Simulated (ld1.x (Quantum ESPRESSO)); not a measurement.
## thallium (Tl): RRKJ pseudisation with PW91, scalar-relativistic reference atom.

thallium, norm-conserving RRKJ (Kleinman–Bylander form), made with ld1.x (Quantum ESPRESSO) 7.5 (PW91, scalar-relativistic). Core [Xe] 4f14, reference 5d10 6s2 6p1. Waves: 6p (bound): rc 2.65 bohr; 5d (bound): rc 1.45 bohr; 6s (bound): rc 1.75 bohr. Local part: the s channel. Core correction: none.

All-electron outer shells of the reference configuration (PW91, scalar-relativistic, ld1.x):

```csv
shell,level (eV),outermost node (bohr),outermost maximum (bohr)
4f,-114.13,–,0.36
5p,-76.16,0.50,0.91
5d,-15.53,0.53,1.11
6s,-9.62,1.04,2.08
6p,-2.40,1.23,2.91
```

Problem. Is a potential produced?

Solution. No. ld1.x (Quantum ESPRESSO) 7.5 stopped with "compute_phi: phi has nodes before r_c": the RRKJ expansion in Bessel functions gave a pseudo-wave with a node inside its radius. Before that it printed "This function has    1 nodes for 0 < r <    2.666".

Time and hardware: the calculation behind this lasted 0.77 s of wall time on one thread (processor not recorded).
